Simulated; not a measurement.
A nudged elastic band was laid between two geometries of F₂H₈OSiW (13 atoms, charge 0, multiplicity 1).

Theory: RKS PBE0-D4/def2-SVP.

```
movable images  : 5
climbing image  : yes
spring          : 5.0 eV/Å²
optimiser       : quadratic models (default)
start path      : through a guess of the saddle point
force threshold : 0.05 eV/Å
iteration limit : 60
end points      : relaxed
```

First end point:

```xyz
13
Properties=species:S:1:pos:R:3
W -0.169 0.249 0.129
H -0.812 -0.048 1.670
H 0.444 -1.078 0.978
F 0.418 1.918 -0.542
F -1.812 0.062 -0.759
H 0.063 -1.142 -0.746
H 1.398 -0.209 -0.263
O 1.218 1.109 1.719
Si 2.903 1.285 1.415
H 3.535 -0.061 1.386
H 3.029 2.010 0.132
H 3.440 2.077 2.559
H 0.976 0.785 2.595
```

Last end point:

```xyz
13
Properties=species:S:1:pos:R:3
W 0.183 0.296 -0.023
H -0.454 0.488 2.444
H 0.689 -1.253 -0.535
F -0.569 2.068 -0.206
F -1.557 -0.334 -0.074
H 0.409 -1.140 0.869
H 0.588 0.203 -1.640
O 1.832 0.795 0.590
Si 3.250 1.094 1.473
H 3.843 -0.216 1.851
H 4.161 1.870 0.593
H 2.864 1.874 2.680
H -0.609 1.213 2.249
```

Q: What changes between the two ends?

A: Bonds broken: W1–H2, O8–H13. Bonds formed: H2–H13. F2H8OSiW becomes F2H6OSiW + H2.

Q: What energy profile does the band end with?

A: The run converged. The highest image is number 2 of 0 to 6, 21.8 kcal/mol above the first end and 30.4 kcal/mol above the last; the last end lies 8.6 kcal/mol below the first. A vibrational analysis at the climbing image gives one clearly imaginary mode, 1156i cm⁻¹: a first-order saddle point. The orbitals stay closed-shell, which can raise the energy where a bond breaks towards radicals; this wasn't checked here.

```tsv
image	path coordinate (Å)	energy (kcal/mol)	W1–H2 (Å)	O8–H13 (Å)	H2–H13 (Å)
0	0.00	0.0	1.70	0.97	2.18
1	1.60	6.0	1.71	0.97	1.75
2	3.20	21.8	1.84	1.20	1.09
3	5.41	-1.2	3.18	3.02	0.76
4	7.62	-1.1	3.73	3.37	0.76
5	9.84	-5.2	3.73	3.77	0.76
6	12.05	-8.6	2.56	2.98	0.77
```

Q: What is the geometry of the highest image?

A: 
```xyz
13
Properties=species:S:1:pos:R:3
W 0.019 0.376 0.052
H -0.096 -0.535 1.641
H 1.239 -0.768 0.209
F 0.321 1.909 -1.036
F -1.851 0.412 0.184
H -0.389 -1.234 -0.165
H 0.605 -0.367 -1.313
O 1.228 1.194 1.519
Si 2.900 1.394 1.766
H 3.483 0.058 2.074
H 3.490 1.958 0.523
H 3.060 2.323 2.915
H 0.621 0.236 1.903
```

Q: What are the harmonic wavenumbers there?

A: 1156i, 46, 75, 86, 148, 164, 242, 401, 446, 543, 654, 672, 701, 709, 736, 777, 845, 942, 942, 978, 992, 1006, 1125, 1160, 1263, 1737, 1977, 2093, 2117, 2173, 2257, 2276, 2284 cm⁻¹.

Time of the run: 5.6 min on 4 threads of Intel(R) Xeon(R) 6975P-C (Granite Rapids), on a shared host, peak memory 0.38 GiB.
